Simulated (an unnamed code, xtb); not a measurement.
One start, two levels: [GeCl2]+ (intended: bonds Ge1–Cl2, Ge1–Cl3), bond Ge1-Cl3 stretched by 0.9 A.

```xyz
3

Ge     0.1743     0.8764     0.7225
Cl    -1.5089     0.9605    -0.6306
Cl     1.3347    -1.8369    -0.0917
```
Charge +1, spin multiplicity 2.

With GFN2-xTB as run in xtb 6.7.1 the first stationary point (minimum) lies 30.1 kcal/mol below the start; the intended bonds are there; point group C2v.

Problem. What does PBE0/def2-TZVP, unrestricted in the unnamed code give from the same start?

Solution. The same connectivity: the first stationary point (minimum) lies 29.0 kcal/mol below the start; the intended bonds are there; point group C2v.
Bond lengths (Å): Ge1–Cl2 2.075, Ge1–Cl3 2.075; angles (°): Cl2–Ge1–Cl3 120.7. GFN2-xTB: This xTB method has no spin polarisation; the multiplicity only sets the occupations.
PBE0: <S²> = 0.76. Bonds are judged by distance (1.2 times the sum of covalent radii, 1.32 for bridging hydrogen, 1.5 where pieces are held stiffly; atoms across a flat four-ring of two O, N, S or halogen bridges, and doubly bridged s-block atoms, are not joined).
